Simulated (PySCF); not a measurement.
Species: GaH2(NCO), CH2GaNO.
SMILES: `O=C=[N][GaH2]`

Method used: TDDFT CAM-B3LYP/def2-SVPD, vertical, gas phase, core orbitals frozen in the response (PySCF 2.14.0, density-fitted response routines). Isolated species at its PBE0-D3(BJ)/def2-SVP geometry, gas phase. The CAM-B3LYP/def2-SVPD calculation is non-relativistic and has no spin–orbit coupling, an omission that weighs most on gallium.

| state | E (eV) | λ (nm) | f | main configurations (H = HOMO, L = LUMO) |
| --- | --- | --- | --- | --- |
| S1 | 4.94 | 251.1 | 0.0000 | H→L (96%) |
| S2 | 6.07 | 204.3 | 0.136 | H-1→L (92%) |
| S3 | 6.34 | 195.4 | 0.0000 | H-2→L (94%) |
| S4 | 7.18 | 172.7 | 0.0010 | H→L+1 (46%), H→L+2 (44%) |
| S5 | 7.61 | 163.0 | 0.0078 | H-1→L+2 (48%), H-1→L+1 (42%) |
| S6 | 7.81 | 158.8 | 0.116 | H→L+2 (50%), H→L+1 (39%) |
| S7 | 7.93 | 156.4 | 0.0004 | H-1→L+4 (62%), H-1→L+8 (21%) |
| S8 | 8.11 | 152.8 | 0.092 | H-3→L (81%), H-1→L+1 (8%) |
| S9 | 8.28 | 149.8 | 0.227 | H→L+4 (44%), H-1→L+9 (17%), H-1→L+7 (12%) |
| S10 | 8.34 | 148.6 | 0.0071 | H→L+9 (33%), H→L+7 (28%), H→L+3 (14%) |
| S11 | 8.36 | 148.3 | 0.021 | H→L+3 (68%), H-2→L+2 (8%) |
| S12 | 8.46 | 146.6 | 0.027 | H-1→L+2 (39%), H-1→L+1 (25%), H-1→L+3 (18%) |
| S13 | 8.68 | 142.9 | 0.016 | H→L+5 (48%), H-2→L+1 (22%), H-2→L+2 (14%) |
| S14 | 9.11 | 136.1 | 0.022 | H-1→L+3 (68%), H-1→L+1 (20%) |
| S15 | 9.21 | 134.7 | 0.233 | H-2→L+2 (61%), H-2→L+1 (20%) |

Triplets, Tamm–Dancoff:

```
state  E (eV)  λ (nm)  main configurations (H = HOMO, L = LUMO)
   T1    4.71   263.0                                 H→L (90%)
   T2    5.33   232.5                               H-1→L (92%)
   T3    5.97   207.8                               H-2→L (86%)
   T4    6.72   184.5                  H→L+2 (64%), H→L+3 (10%)
```

The lowest singlet lies at 4.94 eV (251 nm, ultraviolet) and is dark (f under 0.0005); its leading configuration is HOMO→LUMO (96%). The largest oscillator strength of a single state is 0.233. Löwdin shares by element: HOMO nitrogen 35%, oxygen 24%, carbon 13%, gallium 12% (atoms not listed hold the other 15%); LUMO gallium 64%, hydrogen 20%, nitrogen 9%. Weighted by f, the mean energy of these states is 8.13 eV. The listed states span 4.27 eV, and the widest gap between neighbours is 1.13 eV (S1 to S2). Of the 15 states listed, 9 reach f = 0.01 and 3 stay under 0.0005. No computed singlet lies in the visible range (380 to 750 nm); the lowest, at 251 nm, stands 1.67 eV above its violet end (3.26 eV). Only the lowest 15 singlets were computed, as vertical energies without vibronic structure.

Cost: the TDDFT CAM-B3LYP/def2-SVPD run behind this (6 atoms in its input) needed 17 s on one thread (processor not recorded).
